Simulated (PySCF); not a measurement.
## Finite-field polarisability of Br- (bromine, charge -1)

[Kr], closed-shell 1S. All numbers are calculated (PySCF 2.14, scalar relativity through the core potential, in aug-cc-pVQZ-PP with one added diffuse shell each of s, p, d, f, g type with ECP10MDF (8s7p6d4f3g, 114 functions)). Frozen: 3s2 3p6 3d10. Energy changes in a uniform field (μhartree):

```csv
axis,F (au),HF,MP2,CCSD,CCSD(T)
x,0.0021,-95.674,-108.017,-103.586,-107.547
x,0.0042,-383.495,-433.352,-415.416,-431.466
```

Problem. Derive α along x at CCSD(T) from the two fields.

Solution. With ΔE = −αF²/2 − γF⁴/24, α = −(16 ΔE(F) − ΔE(2F))/(6F²) = 48.73 bohr³.

Problem. And the mean polarisability at each level?

Solution. HF 43.36, MP2 48.94, CCSD 46.94, CCSD(T) 48.73 bohr³.
